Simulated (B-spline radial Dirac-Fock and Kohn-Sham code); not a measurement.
**Form factor and incoherent scattering function of Rf²⁶⁺**

System: the Rf²⁶⁺ ion in the configuration [Xe] 4f14 5d10 (predicted ground configuration).

Input of the calculation (task.json; shells as n, l, electrons):

```json
{"items": [{
  "Z": 104,
  "q": 26,
  "cfg": [[1, 0, 2], [2, 0, 2], [2, 1, 6], [3, 0, 2], [3, 1, 6], [3, 2, 10], [4, 0, 2], [4, 1, 6], [4, 2, 10], [4, 3, 14], [5, 0, 2], [5, 1, 6], [5, 2, 10]],
  "A": 267,
  "rrms": 5.9532,
  "do": ["scatter"],
  "s": [0.0, 0.1, 0.12, 0.15, 0.18, 0.21, 0.26, 0.32, 0.39, 0.47, 0.57, 0.7, 0.85, 1.03, 1.25, 1.52, 1.85, 2.26, 2.74, 3.34, 4.06, 4.94, 6.01],
  "pz": [0, 0.1, 0.13, 0.18, 0.24, 0.32, 0.42, 0.57, 0.76, 1.0, 1.4, 1.8, 2.4, 3.2, 4.3, 5.7, 7.7, 10.0, 14.0, 18.0, 24.0],
  "hv_scatter": [1000, 10000, 20000, 50000, 100000, 200000, 500000, 1000000]
}]}
```

Command: `python xray_run.py task.json out`

The computed values come from a radial B-spline solver: relativistic Hartree-Fock (Dirac-Fock) wave functions, averaged over the configuration. f₀ is the Fourier transform of the spherical electron density, S the Waller-Hartree incoherent function, and s = sin θ/λ.

| s (Å⁻¹) | f₀ | S |
| --- | --- | --- |
| 0 | 78.000 | 0.000 |
| 0.1 | 77.232 | 0.618 |
| 0.12 | 76.899 | 0.882 |
| 0.15 | 76.293 | 1.357 |
| 0.18 | 75.565 | 1.918 |
| 0.21 | 74.722 | 2.556 |
| 0.26 | 73.083 | 3.757 |
| 0.32 | 70.785 | 5.367 |
| 0.39 | 67.749 | 7.376 |
| 0.47 | 63.975 | 9.729 |
| 0.57 | 59.078 | 12.631 |
| 0.7 | 52.887 | 16.266 |
| 0.85 | 46.521 | 20.288 |
| 1.03 | 40.294 | 24.864 |
| 1.25 | 34.502 | 29.881 |
| 1.52 | 29.091 | 34.951 |
| 1.85 | 23.824 | 39.847 |
| 2.26 | 18.900 | 44.867 |
| 2.74 | 15.324 | 49.942 |
| 3.34 | 12.882 | 55.244 |
| 4.06 | 10.765 | 59.966 |
| 4.94 | 8.404 | 63.847 |
| 6.01 | 6.346 | 67.067 |

f₀ starts at the number of electrons, 78, and has fallen to half at s ≈ 1.08 Å⁻¹. The sum of ⟨r²⟩ over the electrons is 10.51 bohr².
